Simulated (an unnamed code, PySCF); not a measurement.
Energy difference R1 → P1 + P2, each structure at its B3LYP-D3(BJ)/def2-TZVP stationary point, reached from a drawn start (curvature not checked).
R1, Cl4MoO (SMILES [O]=[Mo]([Cl])([Cl])([Cl])[Cl]) (charge 0, multiplicity 1):
```
atom    x (Å)    y (Å)    z (Å)
----  -------  -------  -------
Mo     0.1019  -0.0007  -0.0001
Cl    -0.4625   0.0090   2.2280
Cl    -0.4651  -0.0027  -2.2275
O      1.7529  -0.0117  -0.0010
Cl    -0.4486   2.2309  -0.0057
Cl    -0.4787  -2.2247   0.0062
```
P1, Cl3MoO (SMILES [O]=[Mo]([Cl])([Cl])[Cl]) (charge 0, multiplicity 2):
```csv
atom,x (Å),y (Å),z (Å)
Mo,0.0159,0.1489,0.1494
O,1.1323,1.0111,1.0246
Cl,1.2632,-1.1881,-1.1826
Cl,-1.1950,1.3564,-1.3324
Cl,-1.2163,-1.3283,1.3410
```
P2: Cl atom, charge 0, multiplicity 2.

P less R. No zero-point or thermal terms; singlets are restricted closed shells; open shells are unrestricted; no spin–orbit coupling. The spin states of the d-block species are the ones drawn and need not be the lowest.

Frozen-core correlation throughout.

Programs: unnamed code (Gaussian orbitals); PySCF for M06-2X. Each number belongs to the level named beside it. Elements past Kr take the def2 small-core potentials, without spin–orbit coupling.

Task: What reaction energy does B3LYP/def2-TZVPP give?

Result: 44.5 kcal/mol

Task: What reaction energy does SCS-MP2/def2-QZVPP give?

Result: 60.6 kcal/mol

Task: Predict the reaction energy from M06-2X/def2-TZVPP.

Result: 41.3 kcal/mol

The unnamed code is a quantum-chemistry and plane-wave program.
